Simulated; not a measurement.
Species: Ar II. Configuration: [Ne] 3s2 3p5.

Calculated with a radial shooting solver on a logarithmic mesh with Libxc functionals: scalar-relativistic Kohn-Sham, PBEsol, spin-polarised, spherical densities, finite nucleus; open shells are filled with parallel spins first; Fermi nuclear charge, rms radius 3.4274 fm.

Energy parts (eV):
total: -14365.007
kinetic: 14438.376
electron-nucleus: -34083.528
Hartree: 6087.065
exchange-correlation: -806.921

Orbitals (lengths in bohr, moments of r in powers of bohr; r(max) is where P^2 peaks):
[
 {"orbital": "1s up", "occ.": "1", "eigenvalue (eV)": "-3129.813", "<r>": "0.08582", "<r^2>": "0.009908", "r(max)": "0.05612"},
 {"orbital": "1s down", "occ.": "1", "eigenvalue (eV)": "-3129.599", "<r>": "0.08581", "<r^2>": "0.009907", "r(max)": "0.05612"},
 {"orbital": "2s up", "occ.": "1", "eigenvalue (eV)": "-310.3912", "<r>": "0.4145", "<r^2>": "0.2040", "r(max)": "0.3389"},
 {"orbital": "2s down", "occ.": "1", "eigenvalue (eV)": "-310.1923", "<r>": "0.4144", "<r^2>": "0.2038", "r(max)": "0.3390"},
 {"orbital": "2p up", "occ.": "3", "eigenvalue (eV)": "-243.6727", "<r>": "0.3768", "<r^2>": "0.1766", "r(max)": "0.2808"},
 {"orbital": "2p down", "occ.": "3", "eigenvalue (eV)": "-243.3967", "<r>": "0.3768", "<r^2>": "0.1764", "r(max)": "0.2809"},
 {"orbital": "3s up", "occ.": "1", "eigenvalue (eV)": "-37.1108", "<r>": "1.367", "<r^2>": "2.161", "r(max)": "1.164"},
 {"orbital": "3s down", "occ.": "1", "eigenvalue (eV)": "-36.0009", "<r>": "1.372", "<r^2>": "2.179", "r(max)": "1.164"},
 {"orbital": "3p up", "occ.": "3", "eigenvalue (eV)": "-22.5460", "<r>": "1.546", "<r^2>": "2.827", "r(max)": "1.260"},
 {"orbital": "3p down", "occ.": "2", "eigenvalue (eV)": "-21.5147", "<r>": "1.560", "<r^2>": "2.884", "r(max)": "1.263"}
]

The highest occupied level is 3p down at -21.515 eV. The density falls to 0.001 e/bohr^3 at r = 3.43 bohr.

Cost: the calculation behind this took 0.09 s of wall time on one thread (processor not recorded).
